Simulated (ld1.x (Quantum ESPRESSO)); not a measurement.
## Pseudopotential generation for Cu (Z = 29): PAW, PBE, scalar-relativistic.

| Property | Result |
| --- | --- |
| Element | copper (Cu) |
| Generator | ld1.x (Quantum ESPRESSO) 7.5 |
| Type | PAW |
| Functional | PBE |
| Relativity | scalar-relativistic |
| Frozen core | [Ne] 3s2 |
| Valence charge | 17 |
| Reference configuration | 3p6 3d10 4s1 4p0 |
| Partial waves | 4s (bound): rcut 1.70, rcutus 2.25 bohr; 4s channel at 4.85 Ry: rcut 1.70, rcutus 2.25 bohr; 3p (bound): rcut 1.05, rcutus 1.25 bohr; 4p (bound, empty): rcut 1.05, rcutus 1.25 bohr; 3d (bound): rcut 1.55, rcutus 1.75 bohr; 3d channel at 2.85 Ry: rcut 1.55, rcutus 1.75 bohr |
| Local potential | all-electron potential smoothed inside 1.05 bohr (lloc = -1) |
| Core correction | Bessel-smoothed model core inside 0.85 bohr |
| Augmentation charge | BG, radius 1.10 bohr |

All-electron outer shells of the reference configuration (PBE, scalar-relativistic, ld1.x):

```json
{"shell": "2p", "level (eV)": "-916.98", "outermost node (bohr)": "–", "outermost maximum (bohr)": "0.16"}
{"shell": "3s", "level (eV)": "-114.70", "outermost node (bohr)": "0.29", "outermost maximum (bohr)": "0.61"}
{"shell": "3p", "level (eV)": "-72.14", "outermost node (bohr)": "0.26", "outermost maximum (bohr)": "0.62"}
{"shell": "3d", "level (eV)": "-5.04", "outermost node (bohr)": "–", "outermost maximum (bohr)": "0.60"}
{"shell": "4s", "level (eV)": "-4.61", "outermost node (bohr)": "0.89", "outermost maximum (bohr)": "2.27"}
{"shell": "4p", "level (eV)": "-0.70", "outermost node (bohr)": "0.97", "outermost maximum (bohr)": "3.65"}
```

Does the potential have ghost states?

Ghost state, extra bound levels that the all-electron valence spectrum of the same l lacks: s at -186.8 eV (p not tested). A true bound ghost makes a file unfit for plane-wave use.

Is the overlap operator S = 1 + Σ q|β⟩⟨β| positive definite (Bessel basis up to 400 Ry)?

No: its lowest eigenvalue is -0.505, in the p channel, so the generalised eigenproblem breaks down once the basis is large enough.

Tests: 3p6 3d10 4s0 4p0; 3p6 3d9 4s0 4p0; 3p6 3d8 4s0 4p0; 3p6 3d10 4s0 4p1; 3p6 3d10 4s0.5 4p0; 3p6 3d9 4s2 4p0; 3p6 3d9 4s1 4p1. Which has the largest error in its energy relative to the reference configuration, and how large is it?

3p6 3d9 4s2 4p0, with +207 meV (all-electron minus pseudo) on +1.97 eV.

Its overlap operator is not positive definite in a basis up to 400 Ry (lowest eigenvalue p -0.51), so the file is unfit for use: the generalised eigenproblem breaks down once the basis is large enough, and its test numbers describe a broken file.

Cost: the calculation behind this took 2.6 s of wall time on one thread (processor not recorded).
